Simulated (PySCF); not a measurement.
Spin–spin coupling constants

Cartesian coordinates in Å; atom numbers follow the order of the lines, from 1:
```xyz
11

Ni    0.0119   -0.0008   -0.6126
C     0.0129   -0.0284    1.4192
H    -1.0155    0.0044    1.8213
H     0.5608    0.8362    1.8347
H     0.4929   -0.9451    1.8066
C     1.7380   -0.0054   -0.9697
O     2.8909   -0.0081   -1.0874
C    -0.8449    1.4997   -0.9574
O    -1.4175    2.4998   -1.0786
C    -0.8694   -1.4768   -0.9970
O    -1.4620   -2.4610   -1.1482
```

Total charge -1.

Indirect spin–spin couplings were computed at PBE/pcJ-1 (pcSseg-1 on Ni) (without the spin–dipole term) (PySCF 2.14) on a PBE0-D3(BJ)/def2-SVP structure, for the isolated molecule, without vibrational or relativistic corrections. Couplings are averaged over pairs made equivalent by symmetry, fast rotation or ring inversion, so a value needn't be that of the named pair in this geometry, while other rotamers aren't included; one pair stands for each set, and the list holds those of at least 0.8 Hz over up to four bonds, among pairs with at least one C or H atom (others weren't computed).

Isotopes: ¹³C, ¹H, ¹⁷O. Couplings to quadrupolar nuclei such as 17O and 33S are rarely resolved in practice.

```csv
pair,bonds,J (Hz)
"C2, H3",1,?
"C6, O7",1,36.5
"C2, C6",2,-2.0
"H3, H4",2,?
"C6, C8",2,5.1
"H3, C6",3,2.6
```

Problem. Estimate the withheld couplings, with signs.

Solution. 
- ¹J(C2,H3) = 119.0 Hz (bond length 1.105 Å)
- ²J(H3,H4) = -8.6 Hz

Cost: the PBE/pcJ-1 Ni:pcSseg-1 indirect spin-spin coupling run behind this (11 atoms in its input) took 46 s (wall time) on one thread of Arm Neoverse V2, with a peak memory of 1 GiB. The host was shared with other jobs, which can slow a run.
